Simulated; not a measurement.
All-electron atom: At70+ in [Ne] 3s2 3p3 (the NIST ground configuration). All-electron calculation, Dirac Kohn-Sham, BLYP, spin-unpolarised, spherical densities, point nucleus; open shells fill j = l - 1/2 first. Program: a radial shooting solver on a logarithmic mesh with Libxc functionals.

Spin-orbit splittings of the eigenvalues, e(l+1/2) - e(l-1/2), with zeta = 2 splitting/(2l+1) and mean radii in bohr:

\begin{tabular}{lrrrrr}
shell & occ. & splitting (eV) & zeta (eV) & <r> j=l-1/2 & <r> j=l+1/2 \\ \hline
2p & 6 & 2659 & 1773 & 0.05138 & 0.06038 \\
3p & 3 & 714.0 & 476.0 & 0.1437 & 0.1572 \\
3d & 0 & 162.4 & 64.96 & 0.1339 & 0.1381 \\
\end{tabular}

Cost: the run behind this took 0.07 s (wall time) on one thread (processor not recorded).
